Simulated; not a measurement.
Pt I, 78 electrons, occupied as [Xe] 4f14 5d9 6s1. Calculated with a radial shooting solver on a logarithmic mesh with Libxc functionals: scalar-relativistic Kohn-Sham, LDA (Slater exchange, Perdew-Zunger correlation), spin-polarised, spherical densities, finite nucleus; open shells are filled with parallel spins first (spin-orbit coupling, left out, can overturn this in heavy ions); Fermi nuclear charge, rms radius 5.427 fm.

Normalised radial functions P(r) = r R(r), r in bohr:

```
   r/bohr * 4f up, o 5d up, + 6s up (the largest magnitude, 1.42, reaches the edge; | marks zero, & curves that meet)
  0.00344                             &+
 0.004005                             &+
 0.004662                             &+
 0.005471                             &+
  0.00637                             &+
 0.007415                             &+
 0.008633                             &+
  0.01005                             &+
   0.0117                             &+
  0.01362                             &+
  0.01586                             &+
  0.01846                             &
  0.02166                             &
  0.02522                            +*o
  0.02936                            +*o
  0.03418                            +*o
  0.03979                           + * o
  0.04632                           + * o
  0.05392                           + |* o
  0.06277                            +|* o
  0.07308                            +| * o
  0.08576                             +  * o
  0.09984                             |+  *o
   0.1162                             | +  o*
   0.1353                             |  +o    *
   0.1575                             | +o        *
   0.1834                             |&             *
   0.2135                            o+                 *
   0.2485                         o + |                     *
   0.2893                       o  +  |                        *
   0.3395                      o  +   |                          *
   0.3953                      o   +  |                          *
   0.4601                        o   +|                         *
   0.5357                           o | +                     *
   0.6236                             | o  +               *
    0.726                             |     +o         *
   0.8452                             |    +     o *
   0.9839                             |  +     *    o
    1.145                             +     *         o
    1.344                         +   |   *           o
    1.565                     +       | *            o
    1.822                  +          |*           o
    2.121                 +           |*         o
    2.469                +            *        o
    2.874                 +           *     o
    3.346                   +         *    o
    3.895                     +       *  o
    4.535                       +     * o
    5.322                         +   *o
    6.195                           + *o
    7.212                            +&
    8.396                            +&
    9.775                             &
```

4f up: eigenvalue -70.528 eV, 0 radial nodes, <r> = 0.516 bohr, 90 % of the charge inside 0.834 bohr. 5d up: eigenvalue -6.689 eV, 2 radial nodes at r = 0.196, 0.574 bohr, <r> = 1.70 bohr, 90 % of the charge inside 2.72 bohr. 6s up: eigenvalue -6.293 eV, 5 radial nodes at r = 0.0202, 0.0809, 0.209, 0.475, 1.14 bohr, <r> = 2.88 bohr, 90 % of the charge inside 4.32 bohr.

Run time: the run behind this needed 0.37 s of wall time on one thread (processor not recorded).
